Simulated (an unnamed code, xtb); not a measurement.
## Two structures of CFNSi

Structure a: `N#C[Si]F`, a singlet. Structure b: a singlet given by its coordinates. Both are isolated molecules in the gas phase, relaxed with PBE0-D4/def2-TZVP.

a (Å):

```yaml
atoms:
  - { symbol: C, position_ang: [-1.3228, -1.0690, -1.4714] }
  - { symbol: F, position_ang: [-1.5171, -0.9998, 1.1602] }
  - { symbol: N, position_ang: [-1.7609, -1.0125, -2.5391] }
  - { symbol: Si, position_ang: [-0.3072, -1.2118, 0.1336] }
```

b (Å):

```xyz
4

C     0.6453   -0.0229    1.9152
F     0.1403   -2.0669   -1.0857
N     0.5908   -0.4208    0.8082
Si    0.6829   -0.5686   -0.9485
```

Close contacts (Å): C1–N3 1.18, F2–Si4 1.60, N3–Si4 1.77.

Energies in hartree; the thermal terms are from PBE0-D4/def2-TZVP harmonic frequencies (ideal gas, rigid rotor, one conformer each, 298.15 K, 1 atm) and include the zero-point energy:

```
                                a           b
E, CCSD(T)/def2-TZVPP  −481.509676  −481.513862
    zero-point energy     0.010106     0.009725
         H(298 K) − E     0.015700     0.015405
         G(298 K) − E    −0.017685    −0.018181
```

Task: Work out ΔE, ΔE₀, ΔH and ΔG for a → b in kcal/mol (1 Eh = 627.51 kcal/mol) and the equilibrium ratio [b]/[a].

Result: 1. ΔE = −481.513862 − (−481.509676) = −0.004186 Eh = −2.63 kcal/mol.
2. ΔE₀ = ΔE + ΔZPE = −0.004186 + (−0.000381) Eh = −2.87 kcal/mol.
3. ΔH = ΔE + (−0.000295) Eh = −2.81 kcal/mol.
4. ΔG = ΔE + (−0.000496) Eh = −2.94 kcal/mol, so ΔS = (ΔH − ΔG)/T = +1.8 J/(mol K).
5. kT = 0.9442 mEh, so K = [b]/[a] = exp(−ΔG/kT) = exp(+4.96) ≈ 140.

Structure b is favoured at this temperature. An error of 1 kcal/mol in ΔG would change K by a factor of 5.4. GFN2-xTB, MP2/def2-TZVPP found them nearly level. Mirror images and further conformers aren't counted.

Other levels gave ΔE = +0.2 (GFN2-xTB); −1.5 (HF/STO-3G, GFN2-xTB geometries); −2.1 (r2SCAN-D4/def2-SVP, GFN2-xTB geometries); −3.3 (PBE0-D4/def2-TZVP); −10.3 (HF/def2-TZVPP); +0.1 (MP2/def2-TZVPP) kcal/mol. The correlated steps freeze 8 core orbitals. Programs: unnamed code, xtb 6.7.1.

Wall time of the runs with 4 atoms in the input: unnamed code (10 runs), 0.08 to 27 s each. They ran on 2 threads of Arm Neoverse V2. The times give a sense of scale. The hosts were shared, and the unnamed code was a development build.
